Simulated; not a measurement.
Isolated molecules relaxed with PBE0-D4/def2-TZVP; ΔE leaves out vibrations. CCSD(T)/CBS adds triple-zeta CCSD(T) − MP2 to the extrapolated MP2 energy (def2 sets, frozen cores). DFT in def2-TZVPP. For Ge outer-core shells are correlated without core-valence functions, which leaves a few kJ/mol of doubt a bond. Scalar relativity is left out up to krypton. Each species was taken in one conformer, which may not be the lowest. Close contacts that the SMILES don't draw, and that count in the energies: H···Al 2.01 Å in `[AlH2][S][AlH][SiH3]`.

Consider the cleavage of the Si–Al bond: `[AlH2][S][AlH][SiH3]` + `[SiH3][NH][GeH3]` → `[SiH3][N]([SiH3])[GeH3]` + `[AlH2][S][AlH2]`.

| level | ΔE (kJ/mol) |
| --- | --- |
| B97M-V | -45.3 |
| PBE0-D4 | -24.2 |
| ωB97M-V | -46.7 |
| r2SCAN | -31.9 |
| r2SCANh | -33.3 |
| r2SCAN0 | -35.3 |
| CAM-B3LYP | -51.4 |
| CCSD/def2-TZVPP | -51.0 |

**Question.** What does CCSD(T)/CBS give? (Best estimate.)

**Answer.** The program gave: -46.8 kJ/mol. The listed levels differ from it by 1.5, 22.6, 0.1, 14.9, 13.5, 11.5, -4.6, -4.2 kJ/mol.

Largest T1 diagnostic among the species: 0.013.

Leaving LDA and LC-ωPBE aside and taking each functional with its dispersion term where it has one, the values, not all of them listed here, spread over 39.2 kJ/mol, from BHLYP-D4 to PBE-D4. LDA lies +5.4 kJ/mol from PBE without D4. In def2-TZVPP, CCSD(T) changes the Hartree–Fock value by +28.6 kJ/mol (the triples alone add +4.1 kJ/mol) and MP2 changes it by +19.2 kJ/mol.

CCSD(T)/CBS has its own doubt, a few kJ/mol and more with outer-core shells, so smaller differences from it don't rank the levels.

Wall-clock times of runs on species here (7 to 13 atoms): PBE-D4/def2-TZVPP single point (4 runs), 2.1 to 6 s each; BHLYP-D4/def2-TZVPP single point (4 runs), 2.4 to 8 s each; wB97M-V/def2-TZVPP single point (4 runs), 9 to 29 s each; CCSD(T)/def2-TZVPP single point (4 runs), 18 s to 10 min each. They ran on 2 to 4 threads of Arm Neoverse V1 or Arm Neoverse V2 (where recorded). Some hosts were shared, and the program was a development build.
